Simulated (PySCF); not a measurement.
PySCF input for CHCl, SMILES Cl[CH] (connectivity only; charge and spin as stated), neutral, multiplicity 1, PBE0/def2-TZVPD. Geometry: PBE0-D3(BJ)/def2-TZVPD. The isomer is the one that the SMILES or the coordinates give; other isomers of the formula were not compared.

```python
import numpy as np
from pyscf import gto, scf, dft, lo
from pyscf.data import radii
from pyscf.prop.polarizability import rks as pol

mol = gto.M(
    atom='''
    C    -0.17710630   -1.16781988    0.00000000
    Cl    0.01108634    0.50204446    0.00000000
    H     0.87416995   -1.52783654    0.00000000
    ''',
    basis='def2-TZVPD',
    charge=0,
    spin=0,
    symmetry=True,
    max_memory=1600,
    verbose=4,
)
mf = dft.RKS(mol, xc='pbe0').density_fit(auxbasis='def2-universal-jkfit')
mf.grids.level = 3
mf.conv_tol = 1e-10
mf.max_cycle = 100
mf.kernel()
mf.analyze()

# [left out here: the lines that compute and print the populations, bond orders and multipoles]
```

Output:

```
PySCF version 2.14.0

[INPUT] verbose = 4
[INPUT] num. atoms = 3
[INPUT] num. electrons = 24
[INPUT] charge = 0
[INPUT] spin (= nelec alpha-beta = 2S) = 0
[INPUT] symmetry True subgroup None
[INPUT] Mole.unit = angstrom
[INPUT] Symbol           X                Y                Z      unit          X                Y                Z       unit  Magmom
[INPUT]  1 C     -0.177106300000  -1.167819880000   0.000000000000 AA   -0.334682401935  -2.206859736022   0.000000000000 Bohr   0.0
[INPUT]  2 Cl     0.011086340000   0.502044460000   0.000000000000 AA    0.020950146324   0.948726531755   0.000000000000 Bohr   0.0
[INPUT]  3 H      0.874169950000  -1.527836540000   0.000000000000 AA    1.651941791825  -2.887192623703   0.000000000000 Bohr   0.0

nuclear repulsion = 39.0560243254377
point group symmetry = Cs
symmetry origin: [-5.51170120e-09  1.85037171e-17  0.00000000e+00]
symmetry axis x: [1.00000000e+00 2.80650644e-09 0.00000000e+00]
symmetry axis y: [-2.80650644e-09  1.00000000e+00  0.00000000e+00]
symmetry axis z: [0. 0. 1.]
num. orbitals of irrep A' = 63
num. orbitals of irrep A" = 29
number of shells = 34
number of NR pGTOs = 135
number of NR cGTOs = 92
basis = def2-TZVPD
ecp = {}


[settings echo left out]
init E= -498.676300189867
HOMO (A') = -0.237672602845475  LUMO (A") = -0.149966062307609  gap/eV = 2.38662
cycle= 1 E= -498.585127117354  delta_E= 0.0912  |g|= 0.184  |ddm|= 1.25
HOMO (A') = -0.268532974172224  LUMO (A") = -0.142002742456322  gap/eV = 3.44306
cycle= 2 E= -498.578360718027  delta_E= 0.00677  |g|= 0.237  |ddm|= 0.264
HOMO (A') = -0.252794471930496  LUMO (A") = -0.11841651431449  gap/eV = 3.65661
cycle= 3 E= -498.592803856957  delta_E= -0.0144  |g|= 0.0549  |ddm|= 0.191
HOMO (A') = -0.258257443558346  LUMO (A") = -0.121173483321549  gap/eV = 3.73024
cycle= 4 E= -498.593594527936  delta_E= -0.000791  |g|= 0.00715  |ddm|= 0.0402
HOMO (A') = -0.258696655594274  LUMO (A") = -0.121505619832629  gap/eV = 3.73316
cycle= 5 E= -498.593607191758  delta_E= -1.27e-05  |g|= 0.00166  |ddm|= 0.00646
HOMO (A') = -0.258635676082992  LUMO (A") = -0.121391400712579  gap/eV = 3.73461
cycle= 6 E= -498.593608006236  delta_E= -8.14e-07  |g|= 0.00014  |ddm|= 0.00175
HOMO (A') = -0.25861793160146  LUMO (A") = -0.12136904539371  gap/eV = 3.73473
cycle= 7 E= -498.593608020452  delta_E= -1.42e-08  |g|= 3.07e-05  |ddm|= 0.000337
HOMO (A') = -0.258627443038645  LUMO (A") = -0.121379062730881  gap/eV = 3.73472
cycle= 8 E= -498.593608020942  delta_E= -4.9e-10  |g|= 1.26e-05  |ddm|= 6.76e-05
HOMO (A') = -0.258624824758531  LUMO (A") = -0.121376672664312  gap/eV = 3.73471
cycle= 9 E= -498.59360802098  delta_E= -3.84e-11  |g|= 2.65e-06  |ddm|= 1.53e-05
HOMO (A') = -0.258625338763608  LUMO (A") = -0.121377055712829  gap/eV = 3.73472
Extra cycle  E= -498.593608020983  delta_E= -2.39e-12  |g|= 2.54e-06  |ddm|= 3.8e-06
converged SCF energy = -498.593608020983
**** SCF Summaries ****
Total Energy =                        -498.593608020982856
Nuclear Repulsion Energy =              39.056024325437747
One-electron Energy =                 -763.828269025673876
Two-electron Energy =                  226.178636679253259
Two-electron Coulomb Energy =          259.907472060132818
DFT Exchange-Correlation Energy =      -33.728835380879552
HOMO-LUMO gap [eV] =                     3.734716010676967
Wave-function symmetry = A'
occupancy for each irrep:     A'   A"
                              10    2
**** MO energy ****
MO #1 (A' #1), energy= -101.755290111132 occ= 2
MO #2 (A' #2), energy= -10.3291584998399 occ= 2
MO #3 (A' #3), energy= -9.58034851429061 occ= 2
MO #4 (A' #4), energy= -7.31258517397127 occ= 2
MO #5 (A" #1), energy= -7.30976690674299 occ= 2
MO #6 (A' #5), energy= -7.30443910826508 occ= 2
MO #7 (A' #6), energy= -0.934043655892722 occ= 2
MO #8 (A' #7), energy= -0.655460336667815 occ= 2
MO #9 (A' #8), energy= -0.471568703599139 occ= 2
MO #10 (A" #2), energy= -0.408177277956863 occ= 2
MO #11 (A' #9), energy= -0.390641891867165 occ= 2
MO #12 (A' #10), energy= -0.258625338763608 occ= 2
MO #13 (A" #3), energy= -0.121377055712829 occ= 0
MO #14 (A' #11), energy= 0.0136098822730322 occ= 0
MO #15 (A' #12), energy= 0.0203825746405407 occ= 0
MO #16 (A" #4), energy= 0.0516221324238817 occ= 0
MO #17 (A' #13), energy= 0.0532174954078215 occ= 0
MO #18 (A' #14), energy= 0.0891460423356293 occ= 0
MO #19 (A' #15), energy= 0.10437849325193 occ= 0
MO #20 (A' #16), energy= 0.114763711911894 occ= 0
MO #21 (A" #5), energy= 0.144285819826672 occ= 0
MO #22 (A' #17), energy= 0.167808253725749 occ= 0
MO #23 (A" #6), energy= 0.203870798279588 occ= 0
MO #24 (A' #18), energy= 0.208858389516476 occ= 0
MO #25 (A' #19), energy= 0.225630946275952 occ= 0
MO #26 (A" #7), energy= 0.235807942797463 occ= 0
MO #27 (A' #20), energy= 0.252137648387841 occ= 0
MO #28 (A" #8), energy= 0.260925526494686 occ= 0
MO #29 (A' #21), energy= 0.262965470291727 occ= 0
MO #30 (A' #22), energy= 0.301687340911216 occ= 0
MO #31 (A" #9), energy= 0.311777791639679 occ= 0
MO #32 (A' #23), energy= 0.318093232683796 occ= 0
MO #33 (A' #24), energy= 0.359682042655297 occ= 0
MO #34 (A" #10), energy= 0.387234866506194 occ= 0
MO #35 (A' #25), energy= 0.409366396298084 occ= 0
MO #36 (A' #26), energy= 0.427020518572356 occ= 0
MO #37 (A' #27), energy= 0.45945359581113 occ= 0
MO #38 (A" #11), energy= 0.553447872876709 occ= 0
MO #39 (A" #12), energy= 0.561399195535103 occ= 0
MO #40 (A' #28), energy= 0.56268329382602 occ= 0
MO #41 (A' #29), energy= 0.585506644805769 occ= 0
MO #42 (A" #13), energy= 0.621698736713652 occ= 0
MO #43 (A' #30), energy= 0.628394278920935 occ= 0
MO #44 (A' #31), energy= 0.652304389771885 occ= 0
MO #45 (A' #32), energy= 0.699802203172936 occ= 0
MO #46 (A' #33), energy= 0.757552224716196 occ= 0
MO #47 (A" #14), energy= 0.824156849514418 occ= 0
MO #48 (A' #34), energy= 0.923358034907832 occ= 0
MO #49 (A" #15), energy= 0.978280074173895 occ= 0
MO #50 (A' #35), energy= 0.99651820184193 occ= 0
MO #51 (A' #36), energy= 1.10905675329084 occ= 0
MO #52 (A' #37), energy= 1.28409004939994 occ= 0
MO #53 (A" #16), energy= 1.49707752275726 occ= 0
MO #54 (A' #38), energy= 1.5404524031706 occ= 0
MO #55 (A' #39), energy= 1.69885154417026 occ= 0
MO #56 (A' #40), energy= 1.79068006677095 occ= 0
MO #57 (A" #17), energy= 1.80134929165457 occ= 0
MO #58 (A' #41), energy= 1.86071509532725 occ= 0
MO #59 (A" #18), energy= 1.88908550989176 occ= 0
MO #60 (A" #19), energy= 1.90430809499251 occ= 0
MO #61 (A' #42), energy= 1.90557454934709 occ= 0
MO #62 (A' #43), energy= 1.92698456994497 occ= 0
MO #63 (A' #44), energy= 2.01567884477083 occ= 0
MO #64 (A" #20), energy= 2.04547509131098 occ= 0
MO #65 (A' #45), energy= 2.04941352507111 occ= 0
MO #66 (A" #21), energy= 2.06588325390507 occ= 0
MO #67 (A' #46), energy= 2.07428882510327 occ= 0
MO #68 (A" #22), energy= 2.21104185041706 occ= 0
MO #69 (A' #47), energy= 2.27946312425335 occ= 0
MO #70 (A' #48), energy= 2.33604965174507 occ= 0
MO #71 (A" #23), energy= 2.39175612740565 occ= 0
MO #72 (A' #49), energy= 2.40963202074126 occ= 0
MO #73 (A' #50), energy= 2.47416884920681 occ= 0
MO #74 (A' #51), energy= 2.60162071971291 occ= 0
MO #75 (A' #52), energy= 2.79441001205625 occ= 0
MO #76 (A" #24), energy= 2.82034461606784 occ= 0
MO #77 (A" #25), energy= 3.07538453959115 occ= 0
MO #78 (A' #53), energy= 3.09500622680772 occ= 0
MO #79 (A" #26), energy= 3.12079731264686 occ= 0
MO #80 (A" #27), energy= 3.12287924018279 occ= 0
MO #81 (A' #54), energy= 3.22552905061697 occ= 0
MO #82 (A' #55), energy= 3.25541059301054 occ= 0
MO #83 (A" #28), energy= 3.5357249654065 occ= 0
MO #84 (A' #56), energy= 3.56215687795482 occ= 0
MO #85 (A' #57), energy= 3.67189875402836 occ= 0
MO #86 (A' #58), energy= 4.16193817889943 occ= 0
MO #87 (A' #59), energy= 4.2627473643545 occ= 0
MO #88 (A" #29), energy= 10.8569609212041 occ= 0
MO #89 (A' #60), energy= 10.8808346539232 occ= 0
MO #90 (A' #61), energy= 11.2885450007365 occ= 0
MO #91 (A' #62), energy= 21.8283408774708 occ= 0
MO #92 (A' #63), energy= 25.8355351626446 occ= 0
 ** Mulliken pop on meta-lowdin orthogonal AOs  **
 ** Mulliken pop  **
pop of  0 C 1s            1.99991
pop of  0 C 2s            1.57914
pop of  0 C 3s            0.01411
pop of  0 C 4s            0.00097
pop of  0 C 5s            0.00002
pop of  0 C 6s            0.00020
pop of  0 C 2px           1.41418
pop of  0 C 2py           0.89986
pop of  0 C 2pz           0.29788
pop of  0 C 3px           0.00585
pop of  0 C 3py           0.00607
pop of  0 C 3pz           0.00012
pop of  0 C 4px           0.00089
pop of  0 C 4py           0.00042
pop of  0 C 4pz           0.00022
pop of  0 C 3dxy          0.00380
pop of  0 C 3dyz          0.00315
pop of  0 C 3dz^2         0.00579
pop of  0 C 3dxz          0.00067
pop of  0 C 3dx2-y2       0.00752
pop of  0 C 4dxy          0.00010
pop of  0 C 4dyz          0.00000
pop of  0 C 4dz^2         0.00042
pop of  0 C 4dxz          0.00007
pop of  0 C 4dx2-y2       0.00007
pop of  0 C 5dxy          0.00162
pop of  0 C 5dyz          0.00052
pop of  0 C 5dz^2         0.00011
pop of  0 C 5dxz          0.00000
pop of  0 C 5dx2-y2       0.00008
pop of  0 C 4f-3          0.00106
pop of  0 C 4f-2          0.00001
pop of  0 C 4f-1          0.00027
pop of  0 C 4f+0          0.00012
pop of  0 C 4f+1          0.00029
pop of  0 C 4f+2          0.00013
pop of  0 C 4f+3          0.00015
pop of  1 Cl 1s           1.99999
pop of  1 Cl 2s           1.99975
pop of  1 Cl 3s           1.84291
pop of  1 Cl 4s           0.00547
pop of  1 Cl 5s           0.00098
pop of  1 Cl 6s           0.00044
pop of  1 Cl 2px          1.99995
pop of  1 Cl 2py          1.99992
pop of  1 Cl 2pz          1.99993
pop of  1 Cl 3px          1.97567
pop of  1 Cl 3py          1.31509
pop of  1 Cl 3pz          1.69027
pop of  1 Cl 4px          0.00297
pop of  1 Cl 4py          0.00718
pop of  1 Cl 4pz          0.00100
pop of  1 Cl 5px          0.00037
pop of  1 Cl 5py          0.00054
pop of  1 Cl 5pz          0.00016
pop of  1 Cl 6px          0.00022
pop of  1 Cl 6py          0.00044
pop of  1 Cl 6pz          0.00004
pop of  1 Cl 7px          0.00004
pop of  1 Cl 7py          0.00023
pop of  1 Cl 7pz          0.00000
pop of  1 Cl 3dxy         0.01336
pop of  1 Cl 3dyz         0.00522
pop of  1 Cl 3dz^2        0.00268
pop of  1 Cl 3dxz         0.00000
pop of  1 Cl 3dx2-y2      0.00807
pop of  1 Cl 4dxy         0.00084
pop of  1 Cl 4dyz         0.00005
pop of  1 Cl 4dz^2        0.00009
pop of  1 Cl 4dxz         0.00002
pop of  1 Cl 4dx2-y2      0.00006
pop of  1 Cl 5dxy         0.00111
pop of  1 Cl 5dyz         0.00001
pop of  1 Cl 5dz^2        0.00012
pop of  1 Cl 5dxz         0.00001
pop of  1 Cl 5dx2-y2      0.00023
pop of  1 Cl 4f-3         0.00058
pop of  1 Cl 4f-2         0.00000
pop of  1 Cl 4f-1         0.00027
pop of  1 Cl 4f+0         0.00006
pop of  1 Cl 4f+1         0.00001
pop of  1 Cl 4f+2         0.00025
pop of  1 Cl 4f+3         0.00038
pop of  2 H 1s            0.85952
pop of  2 H 2s            0.00835
pop of  2 H 3s            0.00261
pop of  2 H 2px           0.00215
pop of  2 H 2py           0.00167
pop of  2 H 2pz           0.00002
pop of  2 H 3px           0.00206
pop of  2 H 3py           0.00080
pop of  2 H 3pz           0.00007
 [note: PySCF takes these on meta-Lowdin orbitals]
 ** Mulliken atomic charges  **
charge of    0C =     -0.24579
charge of    1Cl =      0.12303
charge of    2H =      0.12276
Dipole moment(X, Y, Z, Debye):  1.47101,  0.55828,  0.00000
Mulliken charges [-0.0841 -0.0394  0.1235] spin [0. 0. 0.]
lowdin charges [-0.4345  0.5144 -0.0799] spin [0. 0. 0.]
meta_lowdin charges [-0.2458  0.123   0.1228] spin [0. 0. 0.]
IAO charges [-0.3023  0.1462  0.1561] spin [0. 0. 0.]
bond order C1-Cl2: Mayer 1.300, Wiberg (Lowdin) 2.894
bond order C1-H3: Mayer 1.049, Wiberg (Lowdin) 1.176
bond order Cl2-H3: Mayer 0.048, Wiberg (Lowdin) 0.329
dipole / D [1.471  0.5583 0.    ] traceless quadrupole (Buckingham) / D A [[-1.3206 -4.0391  0.    ]
 [-4.0391 -0.3547  0.    ]
 [ 0.      0.      1.6754]]
ESP charges [-0.3668  0.1179  0.2489]
Isotropic polarizability 28.7771476885
Polarizability anisotropy 14.415188859
 [note: in bohr^3, from the diagonal elements only; the xy element, 0.88, is left out, so the full anisotropy is slightly larger]
```

The calculation finished and met its thresholds.
